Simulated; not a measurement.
The gradient vanishes at this geometry of CH5 (charge -1), reached from a start meant as [CH5]−, here in pieces CH4 + H.

```xyz
6

C      0.0000     0.5011     0.0000
H      0.0000     0.1187     1.0111
H      0.8757     0.1187    -0.5056
H      0.0000     1.5902     0.0000
H     -0.8757     0.1187    -0.5056
H      0.0000    -2.9995     0.0000
```
Charge -1, spin multiplicity 1.

Q: A frequency calculation with Hartree-Fock/def2-TZVPD, restricted as run follows. What does it show?

A: Saddle of order 2, 100i, 100i cm⁻¹. Vibrational wavenumbers (cm⁻¹): 100i, 100i, 254, 1433, 1433, 1434, 1644, 1644, 3119, 3220, 3270, 3270. The lowest imaginary mode moves mainly H3, H5, H4, H6. Stepping along the imaginary modes and relaxing lowers the energy by 1.92 kcal/mol: the bonds are kept (pieces CH4 + H), in a shape that is tetrahedral (that point against this one: another conformation or arrangement), and the point group is then C3v (minimum). Which piece holds the charge is not read from the run.
